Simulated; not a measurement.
Trial structure: CH6BN (intended: SMILES CBN), positions of C1 and N3 exchanged.

```xyz
9

C      1.4718     0.4040    -0.1105
B      0.2108    -0.2220     0.4672
N     -1.2056     0.1130    -0.1655
H     -2.0000    -0.4246     0.3924
H     -1.3893     1.2055    -0.1056
H     -1.2224    -0.2066    -1.2279
H      0.2804    -0.9456     1.4000
H      1.5732     0.0440    -1.0859
H      2.2810     0.0323     0.4357
```
Charge 0, spin multiplicity 1.

Problem. Describe the outcome of relaxing it with PBE/def2-TZVP, restricted.

Solution. After 13 energy evaluations the energy has fallen by 38.5 kcal/mol and it keeps the bonding that the shown geometry already has, which is not the intended one. The end point (Cs): minimum.

Final geometry:
Distances (Å): C1–B2 1.428, C1–H8 1.099, C1–H9 1.093, B2–N3 1.618, B2–H7 1.205, N3–H4 1.026, N3–H5 1.026, N3–H6 1.026; angles (°): B2–C1–H8 124.2, B2–C1–H9 122.9, H8–C1–H9 112.9, C1–B2–N3 115.4, C1–B2–H7 134.0, N3–B2–H7 110.6, B2–N3–H4 112.6, B2–N3–H5 112.6, B2–N3–H6 108.2, H4–N3–H5 107.0, H4–N3–H6 108.2, H5–N3–H6 108.1.

Another start of this set ends 47.0 kcal/mol lower at this level (the intended structure, SMILES CBN; Cs). Bonds are judged by distance (1.2 times the sum of covalent radii, 1.32 for bridging hydrogen, 1.5 where pieces are held stiffly; atoms across a flat four-ring of two O, N, S or halogen bridges, and doubly bridged s-block atoms, are not joined).
